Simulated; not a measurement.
All-electron atom: Ar2+ in [Ne] 3s2 3p3.5 4p0.5 (fractional occupations, a model configuration).

Method: non-relativistic Kohn-Sham, LDA (Slater exchange, Perdew-Zunger correlation), spin-polarised, spherical densities, point nucleus; open shells are filled with parallel spins first; computed with a radial shooting solver on a logarithmic mesh with Libxc functionals.

Energy parts (eV):
| part | energy |
|---|---|
| total | -14255.325 |
| kinetic | 14231.348 |
| electron-nucleus | -33461.750 |
| Hartree | 5743.580 |
| exchange-correlation | -768.503 |

Orbitals (lengths in bohr, moments of r in powers of bohr; r(max) is where P^2 peaks):
| orbital | occ. | eigenvalue (eV) | <r^4> | r(max) |
|---|---|---|---|---|
| 1s up | 1 | -3132.753 | 0.0002585 | 0.05668 |
| 1s down | 1 | -3132.073 | 0.0002584 | 0.05667 |
| 2s up | 1 | -328.6409 | 0.07663 | 0.3413 |
| 2s down | 1 | -327.9240 | 0.07601 | 0.3414 |
| 2p up | 3 | -264.9106 | 0.06631 | 0.2810 |
| 2p down | 3 | -264.0237 | 0.06569 | 0.2812 |
| 3s up | 1 | -55.0267 | 6.274 | 1.144 |
| 3s down | 1 | -51.9413 | 6.575 | 1.146 |
| 3p up | 3 | -40.0648 | 9.587 | 1.211 |
| 3p down | 0.5 | -37.1391 | 10.40 | 1.217 |
| 3d up | 0 | -18.7366 | 33.52 | 1.382 |
| 3d down | 0 | -16.3696 | 43.35 | 1.434 |
| 4s up | 0 | -15.4087 | 255.5 | 3.129 |
| 4s down | 0 | -14.2571 | 285.6 | 3.187 |
| 4p up | 0.5 | -11.9927 | 445.3 | 3.607 |
| 4p down | 0 | -10.9730 | 523.3 | 3.709 |

The highest occupied level is 4p up at -11.993 eV. The configuration is held as typed, so some empty levels lie below it. The spin density at the nucleus is -0.1610 e/bohr^3 (1s -0.3888, 2s -0.0335, 3s 0.2613), a Fermi contact field of -8.44 T. The density falls to 0.001 e/bohr^3 at r = 3.81 bohr.

Timing: the run behind this took 0.16 s of wall time on one thread (processor not recorded).
